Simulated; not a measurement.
Reactions of `CC[SiH](F)Br`.

Program: an electronic-structure code. Geometries: PBE0-D4/def2-TZVP. ΔE: electronic, gas phase. CCSD(T)/CBS adds triple-zeta CCSD(T) − MP2 to the extrapolated MP2 energy (def2 sets, frozen cores). This one scheme is used for every species, atoms too. Functionals use def2-TZVPP. No spin–orbit coupling; open shells (•) take unrestricted orbitals. Spin–orbit coupling would lower the free atoms: a little for C, F, Si; clearly for Br. def2 core potentials past Kr. Bonds to Br, I are less sure, by a few kJ/mol each and by 10 to 20 or more in all where they break to atoms, as the def2 sets lack core-valence functions. Scalar relativity is left out up to krypton. One conformer a species, not always the lowest.

```tsv
reaction	MP2/CBS(def2) (eV)	ωB97X-V (eV)	CCSD/CBS(def2) (eV)	CCSD(T)/CBS(def2) (eV)
`CC[SiH](F)Br` + H₂ → `CC[SiH2]Br` + H–F	1.31	1.29	1.25	1.26
`CC[SiH](F)Br` + `O=CO` → `O=CO[SiH](F)Br` + `CC`	-0.90	-0.86	-0.91	-0.90
`CC[SiH](F)Br` + H₂ → `CC[SiH2]F` + HBr	1.03	0.87	0.88	0.92
`CC[SiH](F)Br` + `S[SiH]1CC1` → `CS[SiH]1CC1` + `C[SiH](F)Br`	-0.01	0.02	0.03	0.02
`CC[SiH](F)Br` → `F[Si]Br` + `CC`	1.72	1.63	1.55	1.56
`CC[SiH](F)Br` → Br• + 2 C• + F• + 6 H• + Si•	43.51	42.78	42.32	42.84
`CC[SiH](F)Br` + `FC[SiH](F)Cl` → `C[C@H](F)[Si@H](F)Cl` + `C[SiH](F)Br`	-0.26	-0.26	-0.25	-0.26
`CC[SiH](F)Br` + HI → `CC[SiH](F)I` + HBr	0.05	0.13	0.11	0.10
`CC[SiH](F)Br` → `FBr` + `CC[SiH]`	7.94	7.48	7.56	7.54
`CC[SiH](F)Br` + H₂ → `C[SiH](F)Br` + CH₄	-0.79	-0.82	-0.85	-0.81
```

Largest T1 diagnostic: 0.016, for `O=CO`.

Wall-clock times of runs on species here (2 to 13 atoms): PBE0-D4/def2-TZVPP single point (20 runs), 0.05 to 6.5 s each on 2 to 4 threads; PBE0-D4/def2-TZVP vibrational analysis (15 runs), 0.15 s to 3.4 min each on 2 to 4 threads, plus one NVIDIA H100 GPU for one of the runs. They ran on various AMD EPYC, Arm Neoverse and Intel Xeon processors (where recorded). Some hosts and some GPUs were shared, and the program was a development build.
